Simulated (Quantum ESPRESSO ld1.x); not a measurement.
Values are calculated unless marked as measured or tabulated.
Cm2+, 94 electrons, occupied as [Rn] 5f7 7p1 (not the ground configuration).

Code: ld1.x of Quantum ESPRESSO 7.5. Model: Dirac Kohn-Sham, PBE, spin-unpolarised, spherical densities, point nucleus; open shells are shared between the two j in proportion to 2j + 1.

Energy parts (hartree):
part                     energy
total                 -31365.49
kinetic                39503.33
electron-nucleus      -81901.51
Hartree                11550.76
exchange-correlation    -518.08

Orbitals (lengths in bohr, moments of r in powers of bohr):
orbital      occ.  eigenvalue (hartree)       <r^4>      <r^2>      <r>  small-component weight
1s1/2           2            -4728.1580   1.549e-07  0.0002309  0.01278                1.41e-01
2s1/2           2             -898.1184  0.00002057   0.003379  0.05281                3.36e-02
2p1/2           2             -866.8329  0.00001163   0.002308  0.04253                3.37e-02
2p3/2           4             -692.4712  0.00002369   0.003469  0.05334                2.79e-02
3s1/2           2             -230.3379   0.0007309    0.02191   0.1378                1.16e-02
3p1/2           2             -216.1895   0.0006159    0.01961   0.1292                1.15e-02
3p3/2           4             -175.5581    0.001033    0.02568   0.1486                9.84e-03
3d3/2           4             -153.6862   0.0006462    0.01916   0.1278                9.74e-03
3d5/2           6             -145.6584   0.0007470    0.02076   0.1334                9.33e-03
4s1/2           2              -60.6961     0.01452     0.1007   0.2984                4.28e-03
4p1/2           2              -54.2554     0.01464    0.09996   0.2961                4.17e-03
4p3/2           4              -43.4348     0.02327     0.1265   0.3337                3.52e-03
4d3/2           4              -33.3470     0.02379     0.1245   0.3287                3.30e-03
4d5/2           6              -31.3892     0.02696     0.1327   0.3397                3.15e-03
4f5/2           6              -18.1076     0.02668     0.1232   0.3250                2.81e-03
4f7/2           8              -17.5790     0.02832     0.1271   0.3303                2.75e-03
5s1/2           2              -14.3033      0.2479     0.4210   0.6136                1.43e-03
5p1/2           2              -11.7267      0.2922     0.4532   0.6352                1.33e-03
5p3/2           4               -9.0332      0.4690     0.5736   0.7149                1.10e-03
5d3/2           4               -5.2854      0.7539     0.7082   0.7897                8.93e-04
5d5/2           6               -4.8837      0.8671     0.7586   0.8173                8.41e-04
6s1/2           2               -2.6707       5.806      2.015    1.344                3.54e-04
6p1/2           2               -1.9063       9.162      2.495    1.491                2.85e-04
6p3/2           4               -1.4607       16.56      3.342    1.725                2.12e-04
5f5/2           3               -0.8909       6.112      1.725    1.192                4.26e-04
5f7/2           4               -0.8388       6.968      1.830    1.226                4.06e-04
7s1/2           0               -0.6433       199.9      11.83    3.260                6.21e-05
6d3/2           0               -0.6315       78.53      6.926    2.457                1.01e-04
6d5/2           0               -0.5983       93.61      7.574    2.570                9.17e-05
7p1/2    0.333333               -0.4826       385.3      16.42    3.840                4.45e-05
7p3/2    0.666667               -0.4221       599.5      20.64    4.312                3.64e-05

The highest occupied level is 7p3/2 at -11.487 eV. The configuration is held as typed, so some empty levels lie below it. Summed over all electrons, <r^2> = 69.91 bohr^2, which gives a Langevin (diamagnetic) susceptibility term of -55.4 x 10^-6 cm^3/mol. The density falls to 0.001 e/bohr^3 at r = 4.65 bohr.

The run behind this took 1.3 s on one thread (processor not recorded).
